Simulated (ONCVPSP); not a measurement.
Logarithmic derivatives: thorium (Th), ONCV

thorium, optimised norm-conserving Vanderbilt (ONCV), made with ONCVPSP 4.0.1 (PBE, scalar-relativistic). Core [Xe] 4f14 5d10, reference 6s2 6p6 6d3 7s1. Waves: 6s+7s: rc 2.25 bohr, ncon 4, nbas 9, qcut 5.5 1/bohr, 2 projectors; 6p: rc 3.20 bohr, ncon 3, nbas 6, qcut 4.7 1/bohr, 2 projectors, debl 3.2 Ha; 6d: rc 4.00 bohr, ncon 3, nbas 7, qcut 4.8 1/bohr, 2 projectors, debl 2.5 Ha; f scattering state at 0.04 Ha: rc 4.35 bohr, ncon 4, nbas 8, qcut 2.5 1/bohr, 2 projectors, debl 3.9 Ha. Local part: polynomial inside 1.60 bohr (lpopt 5, dvloc0 2 Ha). Core correction: Teter function, fcfact 2, rcfact 1.6.

In the f channel the program set the typed energies aside and used -0.104, 3.796 Ha.

The phase is arctan(r·R′/R) of the radial function R(r), unwrapped; energies in Ha, scanned from -3 to 5 Ha. A pole is an energy at which the radial function vanishes at the test radius. The pseudo phase is shifted by a multiple of π to meet the all-electron one at the reference energy, and phase errors are pseudo minus all-electron; the curves can meet again beyond the range given. Levels narrower than the energy grid can be missing from the lists of poles.

**Question.** For each channel, where are the poles, and over which energies does the pseudopotential scatter like the atom?

**Answer.**

```json
{"channel": "s", "radius (bohr)": "2.29", "reference energy (Ha)": "-0.15", "poles, all-electron": "-1.28, 4.28", "poles, pseudo": "-1.28, 1.40, 4.25", "unbroken range about the reference energy with phases within 0.05 rad": "below 1.2", "phase error 1 Ha above the reference energy (rad)": "-0.009"}
{"channel": "p", "radius (bohr)": "3.25", "reference energy (Ha)": "-0.82", "poles, all-electron": "-0.74, 1.72", "poles, pseudo": "-0.74, 1.70, 3.75", "unbroken range about the reference energy with phases within 0.05 rad": "below 0.1", "phase error 1 Ha above the reference energy (rad)": "-0.074"}
{"channel": "d", "radius (bohr)": "4.06", "reference energy (Ha)": "-0.09", "poles, all-electron": "0.06, 1.52, 3.84", "poles, pseudo": "0.06, 1.51, 3.70", "unbroken range about the reference energy with phases within 0.05 rad": "below 0.5", "phase error 1 Ha above the reference energy (rad)": "-0.007"}
{"channel": "f", "radius (bohr)": "4.41", "reference energy (Ha)": "-0.10", "poles, all-electron": "-0.09, 0.83, 2.25, 4.30", "poles, pseudo": "-0.09, 1.76, 4.06", "unbroken range about the reference energy with phases within 0.05 rad": "-0.1 to -0.1", "phase error 1 Ha above the reference energy (rad)": "+2.139"}
```

Note: no bound ghost flagged; GHOST(+) flagged for s at 38.5 eV, p at 106.3 eV.

Phases in the d channel:

```
E (Ha)  all-electron   pseudo
 -2.98         1.457    1.457
 -2.54         1.446    1.446
 -2.10         1.431    1.431
 -1.66         1.410    1.410
 -1.22         1.376    1.376
 -0.78         1.304    1.304
 -0.34         0.958    0.957
  0.10        -1.627   -1.628
  0.54        -2.734   -2.778
  0.98        -4.521   -4.526
  1.42        -4.689   -4.691
  1.86        -4.793   -4.795
  2.30        -5.077   -5.078
  2.74        -7.538   -7.543
  3.18        -7.764   -7.771
  3.62        -7.830   -7.843
  4.06        -7.876   -7.916
  4.50        -7.933   -9.940
  4.94        -8.100  -10.949
```

The ONCVPSP run behind this needed 8.1 s (wall time) on one thread (processor not recorded).
